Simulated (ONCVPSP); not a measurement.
# What one change does to a pseudopotential (neptunium, ONCV)

| Quantity | Value |
| --- | --- |
| Element | neptunium |
| Generator | ONCVPSP 4.0.1 |
| Type | optimised norm-conserving Vanderbilt (ONCV) |
| Functional | Wu-Cohen |
| Relativity | scalar-relativistic |
| Frozen core | [Xe] 4f14 5d10 |
| Valence charge | 15 |
| Reference configuration | 5f4 6s2 6p6 6d1 7s2 |
| Partial waves | 6s+7s: rc 2.60 bohr, ncon 4, nbas 8, qcut 4.5 1/bohr, 2 projectors; 6p: rc 2.50 bohr, ncon 4, nbas 9, qcut 6.9 1/bohr, 2 projectors, debl 3.5 Ha; 6d: rc 3.20 bohr, ncon 3, nbas 8, qcut 4 1/bohr, 2 projectors, debl 3 Ha; 5f: rc 1.15 bohr, ncon 4, nbas 8, qcut 9.9 1/bohr, 2 projectors, debl 3.4 Ha |
| Local potential | polynomial inside 0.75 bohr (lpopt 5, dvloc0 2 Ha) |
| Core correction | none |

All-electron outer shells of the reference configuration (Wu-Cohen, scalar-relativistic, ld1.x):

| shell | level (eV) | outermost node (bohr) | outermost maximum (bohr) |
| --- | --- | --- | --- |
| 5d | -104.61 | 0.42 | 0.78 |
| 6s | -49.98 | 0.76 | 1.32 |
| 6p | -23.99 | 0.87 | 1.58 |
| 7s | -4.34 | 1.71 | 3.42 |
| 5f | -4.26 | 0.43 | 1.02 |
| 6d | -2.29 | 1.05 | 2.35 |

Change: s: qcut 6.1; p: qcut 9.4; d: qcut 5.5; f: qcut 13.5.

Cutoffs: the cutoffs (Ha) at which the residual kinetic energy of the hardest occupied pseudo-wave falls to 1 and 0.1 mHa per electron; they do not see the model core or the augmentation charge, which bear on the density cutoff. Errors are all-electron minus pseudo energies relative to the spin-unpolarised reference configuration.

Problem. Predict the effect on cutoff, ghosts and configuration errors.

Solution. The potential gets softer (85 Ha and 195 Ha → 67 Ha and 77 Ha); both files keep a bound ghost (d, p, s); the number of tests with a reliable result goes from 3 to 2; the range in which the p phases agree narrows (upper end at the end of the scan → -0.7); the range in which the d phases agree narrows (upper end 4.2 → 1.1).

| quantity | base | changed |
| --- | --- | --- |
| cutoff, loose | 85 Ha | 67 Ha |
| cutoff, tight | 195 Ha | 77 Ha |
| loose cutoff by channel | s 6.7 Ha, p 12 Ha, d 4.9 Ha, f 85 Ha | s 10 Ha, p 26 Ha, d 5.0 Ha, f 67 Ha |
| bound ghosts | s, p, d | s, d, p |
| GHOST(+) flags under 300 eV | none | none |
| tests with a reliable result | 3 of 4 | 2 of 4 |
| error for 5f4 6s2 6p6 6d1 7s1, meV [ΔE 6.85 eV] | -4.7 | -4.3 |
| error for 5f4 6s2 6p6 6d1 7s0, meV [ΔE 19.04 eV] | -13 | -11 |
| s: phases at 2.65 bohr within 0.05 rad from the reference energy up to (Ha; the scan ends near 5) | 4.3 | to the end of the scan |
| p: phases at 2.54 bohr within 0.05 rad from the reference energy up to (Ha; the scan ends near 5) | to the end of the scan | -0.7 |
| d: phases at 3.24 bohr within 0.05 rad from the reference energy up to (Ha; the scan ends near 5) | 4.2 | 1.1 |
| f: phases at 1.17 bohr within 0.05 rad from the reference energy up to (Ha; the scan ends near 5) | to the end of the scan | to the end of the scan |

 A true bound ghost makes a file unfit for plane-wave use even where its test errors are small: the radial tests pick states by their node count and pass the ghost by.

The phases are scanned on a grid, which can step over a narrow ghost, so a range of agreement may be shorter than given.

Run times: of two timed runs behind this, the shorter took 5.2 s of wall time and the longer 5.5 s, on one thread (processor not recorded).
